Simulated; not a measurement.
Method: Dirac Kohn-Sham, PBE, spin-unpolarised, spherical densities, finite nucleus; open shells fill j = l - 1/2 first; Fermi nuclear charge, rms radius of each element as measured or else 0.836 A^(1/3) + 0.57 fm; computed with a radial shooting solver on a logarithmic mesh with Libxc functionals. Each species is in its NIST ground configuration. Rank Ta, Rn, Au, Pb, Os, Re, Bi, Hf, Ir, At, Po, Tl, Pt, Hg, W by Delta-SCF ionisation energy (eV), largest first.

Answer. Hg 10.694, Rn 10.694, Ir 9.833, Os 9.510, At 9.460, Au 9.420, Pt 9.187, Re 9.157, W 8.763, Ta 8.368, Po 8.207, Pb 7.366, Bi 6.922, Hf 6.697, Tl 5.950.

Time and hardware: 30 timed runs behind this needed 0.2 to 0.25 s of wall time each (median 0.23 s), on one thread (processor not recorded).
